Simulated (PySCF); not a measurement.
These 2 structures share the formula CH5BF3N. The calculation used PBE0-D3(BJ)/def2-SVP geometry optimisation, gas phase in PySCF 2.14.0. Energies are electronic, without zero-point or thermal terms, for one conformer each. No frequencies were run at this level. Point groups hold within 0.08 Å.

Task: Order them by energy at this level, lowest first, and give relative energies in kcal/mol.
A. B(NH2Me)F3, `CN->B(F)(F)F`
B. `[NH3+][BH2-]C(F)(F)F`

Result: A (0.0), B (110.3).

| SMILES | E (Eh) | E rel (kcal/mol) | dipole (D) | point group | A, B, C (MHz) |
| --- | --- | --- | --- | --- | --- |
| CN->B(F)(F)F | -419.71764 | 0.0 | 6.27 | Cs | 4695, 2659, 2637 |
| [NH3+][BH2-]C(F)(F)F | -419.54184 | 110.3 | 6.20 | Cs | 5169, 2607, 2572 |

Task: How do the relative energies change in single points at PBE0/pcSseg-1 (no added dispersion term) on the same geometries?

Result: 
```csv
SMILES,PBE0-D3(BJ)/def2-SVP (kcal/mol),PBE0/pcSseg-1 (kcal/mol),shift
CN->B(F)(F)F,0.0,0.0,0.0
[NH3+][BH2-]C(F)(F)F,110.3,111.2,+0.9
```

Each column counts from its own lowest isomer. The order is unchanged; the largest shift is 0.9 kcal/mol.

Wall-clock times with 11 atoms in the input: PBE0/pcSseg-1 NMR shielding (2 runs), 9.4 to 14 s each; PBE0-D3(BJ)/def2-SVP geometry optimisation (2 runs), 24 to 45 s each. They ran on one thread of Arm Neoverse V1 (where recorded). This isn't a like-for-like benchmark. Some hosts were shared with other jobs.
